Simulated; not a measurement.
Two isomers of CH5F2NOSi: A = `N[SiH](F)OCF`, B = `OC(F)(F)N[SiH3]`.

Isolated molecules relaxed with PBE0-D4/def2-TZVP; ΔE leaves out vibrations. CCSD(T)/CBS is the MP2 limit (def2-TZVPP, def2-QZVPP) plus CCSD(T) − MP2 in def2-TZVPP, frozen cores. Functionals use def2-TZVPP. B3LYP here is the variant with VWN-RPA as its local correlation; programs differ in this. Each species was taken in one conformer, which may not be the lowest.

Question: Which isomer does CCSD(T)/CBS put lower? Give the gap. (Best estimate.)

Answer: Computed: A, by 315.5 kJ/mol.

Question: Give E(B) − E(A) in kJ/mol with PBE-D4, CCSD/def2-TZVPP, MP2/def2-TZVPP, PBE0-D4, B2PLYP, B3LYP, B3LYP-D4. (Best estimate.)

Answer: The calculation gave: PBE-D4 282.0, CCSD/def2-TZVPP 308.6, MP2/def2-TZVPP 316.5, PBE0-D4 288.4, B2PLYP 312.4, B3LYP 307.4, B3LYP-D4 306.6. None reverses the order clearly.

Largest T1 diagnostic: 0.011.

From PBE to PBE0 (25 % exact exchange), in def2-TZVPP and without D4, E(B) − E(A) moves by +6.2 kJ/mol.

Wall-clock times of runs on species here (11 atoms): PBE-D4/def2-TZVPP single point (2 runs), 1.6 to 2.6 s each; CCSD(T)/def2-TZVPP single point (2 runs), 2 to 5.3 min each. They ran on 4 threads of Arm Neoverse V2 or Intel Xeon Platinum 8559C. The hosts were shared with other jobs. The program was a development build.
